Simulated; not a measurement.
The input:
Input:
```yaml
crystal:
  periodic: [false, false, false]
  atoms:
    - {symbol: Si, position_ang: [0.19690555, 1.15390164, 1.28698291]}
    - {symbol: I, position_ang: [-0.14300395, -0.75438176, -0.32833531]}
    - {symbol: C, position_ang: [0.51397396, 2.55123879, 0.01951332]}
    - {symbol: H, position_ang: [0.69245101, 3.50452425, 0.51464366]}
    - {symbol: H, position_ang: [-0.33812372, 2.68151631, -0.64781739]}
    - {symbol: H, position_ang: [1.38436042, 2.33413717, -0.59989549]}
basis:
  gaussian:
    orbitals: def2-SV_P_.json
hamiltonian:
  xc: hf
```
The basis file holds def2-SV(P) in the JSON format of the Basis Set Exchange.

Question: What does this run give for the number of basis functions, total energy?

Answer: 
```
Quantity                          Value
-------------------------  ------------
number of basis functions            64
total energy               -625.0705 Eh
```
